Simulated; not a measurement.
Results of a calculation; reference values are marked as such.
He, 2 electrons, occupied as [He]. Code: a radial shooting solver on a logarithmic mesh with Libxc functionals. Model: scalar-relativistic Kohn-Sham, PBE, spin-unpolarised, spherical densities, finite nucleus; Gaussian nuclear charge, rms radius 1.6755 fm.

X-ray form factor f0, the Fourier transform of the density (f0(0) = 2):

sin(theta)/lambda (1/angstrom)  f0 (electrons)
0.05                                     1.955
0.1                                      1.829
0.15                                     1.649
0.2                                      1.443
0.25                                     1.237
0.3                                      1.046
0.4                                      0.731
0.5                                      0.507
0.6                                      0.354
0.8                                      0.180
1                                        0.098
1.25                                     0.050
1.5                                      0.027
2                                        0.010

The run behind this took 0.1 s (wall time) on one thread (processor not recorded).
